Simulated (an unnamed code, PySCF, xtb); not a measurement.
Energy difference R1 → P1, each structure at its B3LYP-D3(BJ)/def2-TZVP stationary point, reached from a drawn start; harmonic modes at that level show minima.
R1, ClH6NSi (SMILES N.[SiH3]Cl) (charge 0, multiplicity 1):
```xyz
9

Si     0.6697     0.7225     0.6267
Cl     1.8812     2.0293     1.7598
H      1.6174     0.1114    -0.3190
H     -0.3212     1.6208     0.0127
H      0.1244    -0.1995     1.6357
N     -0.8353    -0.9011    -0.7815
H     -0.8150    -0.6580    -1.7658
H     -0.5200    -1.8609    -0.6942
H     -1.8011    -0.8645    -0.4744
```
P1, ClH6NSi (SMILES Cl.N[SiH3]) (charge 0, multiplicity 1):
```xyz
9

Si     1.002     0.498     0.319
Cl    -2.953    -0.107     0.530
H      2.424     0.405    -0.094
H      0.527     1.878     0.099
H      0.887     0.106     1.738
N     -0.064    -0.559    -0.589
H     -0.167    -0.360    -1.577
H      0.075    -1.555    -0.471
H     -1.731    -0.307     0.046
```

| level | reaction energy (kcal/mol) | minus MP2/CBS(aug-cc-pV(T+d)Z, aug-cc-pV(Q+d)Z) + ΔCCSD(T)/aug-cc-pV(T+d)Z |
|---|---|---|
| GFN1-xTB | 40.47 | 28.78 |
| GFN2-xTB | 6.67 | -5.03 |
| HF/aug-cc-pV(D+d)Z | 13.88 | 2.18 |
| HF/aug-cc-pV(T+d)Z | 12.68 | 0.99 |
| HF/aug-cc-pV(Q+d)Z | 12.68 | 0.99 |
| PBE-D3(BJ)/def2-TZVPPD | 10.85 | -0.85 |
| PBE-D4/def2-TZVPPD | 10.81 | -0.88 |
| BLYP/def2-TZVPPD | 9.63 | -2.06 |
| BLYP-D3(BJ)/def2-TZVPPD | 9.74 | -1.95 |
| BLYP-D4/def2-TZVPPD | 9.60 | -2.10 |
| revPBE-D3(BJ)/def2-TZVPPD | 11.05 | -0.64 |
| revPBE-D4/def2-TZVPPD | 10.88 | -0.81 |
| r2SCAN/def2-TZVPPD | 11.14 | -0.56 |
| r2SCAN-D3(BJ)/def2-TZVPPD | 11.09 | -0.60 |
| B97M-V/def2-TZVPPD | 11.99 | 0.29 |
| B3LYP/def2-TZVPPD | 10.32 | -1.37 |
| B3LYP-D4/def2-TZVPPD | 10.29 | -1.40 |
| PBE0/def2-TZVPPD | 11.60 | -0.10 |
| PBE0-D3(BJ)/def2-TZVPPD | 11.57 | -0.12 |
| PBE0-D4/def2-TZVPPD | 11.52 | -0.17 |
| BHLYP/def2-TZVPPD | 11.29 | -0.41 |
| BHLYP-D3(BJ)/def2-TZVPPD | 11.55 | -0.15 |
| BHLYP-D4/def2-TZVPPD | 11.38 | -0.31 |
| M06-2X/def2-TZVPPD | 11.64 | -0.05 |
| CAM-B3LYP/def2-TZVPPD | 10.04 | -1.65 |
| CAM-B3LYP-D4/def2-TZVPPD | 9.95 | -1.74 |
| wB97X-V/def2-TZVPPD | 11.76 | 0.07 |
| wB97M-V/def2-TZVPPD | 12.51 | 0.81 |
| B2PLYP-D3(BJ)/def2-TZVPPD | 10.85 | -0.84 |
| B2PLYP-D4/def2-TZVPPD | 10.67 | -1.02 |
| MP2/aug-cc-pV(T+d)Z | 10.68 | -1.01 |
| MP2/aug-cc-pV(Q+d)Z | 11.26 | -0.43 |
| MP2/CBS(aug-cc-pV(T+d)Z, aug-cc-pV(Q+d)Z) | 11.68 | -0.01 |
| SCS-MP2/aug-cc-pV(D+d)Z | 11.48 | -0.22 |
| SCS-MP2/aug-cc-pV(T+d)Z | 10.78 | -0.92 |
| CCSD/aug-cc-pV(D+d)Z | 11.47 | -0.22 |
| CCSD/aug-cc-pV(T+d)Z | 10.94 | -0.75 |
| CCSD(T)/aug-cc-pV(D+d)Z | 11.09 | -0.60 |
| CCSD(T)/aug-cc-pV(T+d)Z | 10.69 | -1.00 |
| MP2/CBS(aug-cc-pV(T+d)Z, aug-cc-pV(Q+d)Z) + ΔCCSD(T)/aug-cc-pV(T+d)Z | 11.70 | 0.00 |

 The comparison column counts from a level with limits of its own.

P less R. No zero-point or thermal terms. One arrangement of each flexible species, with no search for the lowest. No counterpoise correction.

Cores are frozen in the correlated methods. CBS: X⁻³ extrapolation of the correlation energy, Hartree–Fock from the larger set.

Run with the unnamed code (Gaussian orbitals); PySCF for M06-2X and the D3/D4 terms; xtb for the GFN methods. No computed number here is a measurement.

The unnamed code is a quantum-chemistry and plane-wave program.
